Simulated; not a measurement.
Gd, configuration [Xe] 4f7.5 5d1 6s1.5 (fractional occupations, a model configuration). Method: scalar-relativistic Kohn-Sham, LDA (Slater exchange, Perdew-Wang correlation), spin-unpolarised, spherical densities, point nucleus; computed with a radial shooting solver on a logarithmic mesh with Libxc functionals.

Normalised radial functions P(r) = r R(r), r in bohr:

| r | 5s | 5d |
|---|---|---|
| 0.001981 | 0.0739 | 0.0000 |
| 0.002306 | 0.0826 | 0.0000 |
| 0.002706 | 0.0924 | 0.0000 |
| 0.00315 | 0.1022 | 0.0000 |
| 0.003668 | 0.1125 | 0.0001 |
| 0.004304 | 0.1234 | 0.0001 |
| 0.005011 | 0.1336 | 0.0001 |
| 0.00588 | 0.1437 | 0.0002 |
| 0.006845 | 0.1519 | 0.0003 |
| 0.007969 | 0.1580 | 0.0005 |
| 0.009352 | 0.1611 | 0.0008 |
| 0.01089 | 0.1597 | 0.0012 |
| 0.01267 | 0.1528 | 0.0017 |
| 0.01487 | 0.1379 | 0.0027 |
| 0.01731 | 0.1154 | 0.0039 |
| 0.02016 | 0.0835 | 0.0058 |
| 0.02365 | 0.0395 | 0.0086 |
| 0.02754 | -0.0116 | 0.0124 |
| 0.03206 | -0.0696 | 0.0176 |
| 0.03762 | -0.1336 | 0.0252 |
| 0.0438 | -0.1904 | 0.0347 |
| 0.05099 | -0.2346 | 0.0470 |
| 0.05983 | -0.2562 | 0.0631 |
| 0.06965 | -0.2428 | 0.0812 |
| 0.08109 | -0.1887 | 0.1011 |
| 0.09516 | -0.0869 | 0.1223 |
| 0.1108 | 0.0432 | 0.1396 |
| 0.13 | 0.1919 | 0.1504 |
| 0.1513 | 0.3110 | 0.1487 |
| 0.1762 | 0.3708 | 0.1307 |
| 0.2068 | 0.3357 | 0.0906 |
| 0.2407 | 0.1975 | 0.0325 |
| 0.2802 | -0.0227 | -0.0402 |
| 0.3288 | -0.2837 | -0.1213 |
| 0.3828 | -0.4795 | -0.1877 |
| 0.4457 | -0.5485 | -0.2274 |
| 0.523 | -0.4379 | -0.2264 |
| 0.6088 | -0.1691 | -0.1788 |
| 0.7088 | 0.1965 | -0.0890 |
| 0.8318 | 0.5859 | 0.0388 |
| 0.9683 | 0.8685 | 0.1748 |
| 1.127 | 1.0091 | 0.3073 |
| 1.323 | 0.9928 | 0.4265 |
| 1.54 | 0.8543 | 0.5097 |
| 1.793 | 0.6520 | 0.5589 |
| 2.104 | 0.4320 | 0.5747 |
| 2.449 | 0.2581 | 0.5601 |
| 2.874 | 0.1306 | 0.5210 |
| 3.346 | 0.0592 | 0.4685 |
| 3.895 | 0.0229 | 0.4063 |
| 4.571 | 0.0070 | 0.3351 |
| 5.322 | 0.0018 | 0.2661 |
| 6.195 | 0.0004 | 0.1999 |
| 7.27 | 0.0001 | 0.1378 |
| 8.464 | 0.0000 | 0.0895 |
| 9.853 | 0.0000 | 0.0533 |
| 11.56 | 0.0000 | 0.0278 |
| 13.46 | 0.0000 | 0.0134 |

5s: eigenvalue -47.352 eV, 4 radial nodes at r = 0.0267, 0.106, 0.276, 0.655 bohr, <r> = 1.34 bohr, 90 % of the charge inside 1.94 bohr. 5d: eigenvalue -1.785 eV, 2 radial nodes at r = 0.258, 0.795 bohr, <r> = 3.19 bohr, 90 % of the charge inside 5.37 bohr.

The run behind this took 0.15 s on one thread (processor not recorded).
